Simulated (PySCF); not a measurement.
TiCl₂O, SMILES [Cl][Ti](=[O])[Cl], multiplicity 1. Atoms are numbered in the order given.

```xyz
4

Ti     0.0000     0.0000     0.3065
Cl     0.0000     2.0025    -0.6380
Cl     0.0000    -2.0025    -0.6380
O      0.0000     0.0000     1.8686
```
Charge 0, spin multiplicity 1.

Geometry: ωB97X-D3(BJ)/def2-SVP. The multiplicity is an assumed one; other spin states were not compared. The isomer is the one that the SMILES or the coordinates give; other isomers of the formula were not compared.

Computed with PBE/def2-TZVPD (PySCF).

Mulliken values depend strongly on the basis, most of all with diffuse functions as here. Atomic charges (e):

```tsv
atom	meta-Löwdin	IAO	Mulliken
Ti1	1.20	1.22	1.33
Cl2	-0.41	-0.42	-0.38
Cl3	-0.41	-0.42	-0.38
O4	-0.38	-0.39	-0.58
```
